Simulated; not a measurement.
`CB([SiH3])BS` + `C=NC(=C)F` → `C=NB(C)[SiH3]` + `C=C(F)BS`  (formal exchange of groups at a B–B bond)

Computed with an electronic-structure code on PBE0-D4/def2-TZVP structures; ΔE is electronic, products minus reactants. CCSD(T)/CBS is the MP2 limit (def2-TZVPP, def2-QZVPP) plus CCSD(T) − MP2 in def2-TZVPP, frozen cores. Each species was taken in one conformer, which may not be the lowest.

```tsv
level	ΔE (eV)
CCSD/def2-TZVPP	-1.62
SCS-MP2/def2-QZVPP	-1.69
```

Problem. What does CCSD(T)/CBS give? (An estimate is asked.)

Solution. The calculation gave: -1.64 eV. The listed levels differ from it by 0.02, -0.05 eV.

Largest T1 diagnostic among the species: 0.015.

In def2-TZVPP, CCSD(T) changes the Hartree–Fock value by −0.09 eV (the triples alone add −0.01 eV) and MP2 changes it by −0.16 eV. From PBE to PBE0 (25 % exact exchange), in def2-TZVPP and without D4, ΔE moves by +0.05 eV.

CCSD(T)/CBS has its own doubt, a few kJ/mol and more with outer-core shells, so smaller differences from it don't rank the levels.

Wall-clock times of runs on species here: PBE0-D4/def2-TZVP vibrational analysis (2 runs), 2.9 to 3.1 min each. They ran on 2 threads of Arm Neoverse V1 or Intel Xeon Platinum 8259CL. Shared hosts; development build.
